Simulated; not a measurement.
## Relaxing a trial structure of CHGeMgS−

The starting geometry of this gas-phase singlet was optimised with GFN2-xTB.

```xyz
5

C     0.8644    0.2058    0.6678
Ge    0.5990   -1.4569   -0.0907
Mg   -0.0969    1.3703   -0.7044
S    -0.5736   -0.6773   -1.8881
H     1.4041    0.4312    1.6084
```

Q: Where would you expect an optimisation with PBE0-D3(BJ)/def2-SVPD to take it?

A: A new bond forms, giving a structure given below by its coordinates. Contacts that close: Ge2–Mg3 (2.98 → 2.76 Å).

The energy falls by 0.24 eV over 8 steps:

| step | E − E(last) (eV) |
| --- | --- |
| 1 | 0.238 |
| 2 | 0.120 |
| 3 | 0.014 |
| 4 | 0.005 |
| 5 | 0.004 |
| 6 | 0.000 |
| 7 | 0.000 |
| 8 | 0.000 |

Final geometry (Å):

```xyz
5

C     0.8987    0.2824    0.7401
Ge    0.5848   -1.3491   -0.0935
Mg   -0.1072    1.2433   -0.7458
S    -0.6335   -0.6847   -1.9891
H     1.4542    0.3811    1.6813
```

Frequencies at the end are all real (lowest 174 cm⁻¹). Run with an electronic-structure code, 56 s on 2 threads of Intel(R) Xeon(R) Processor @ 2.50GHz (Skylake/Cascade Lake) (shared host).
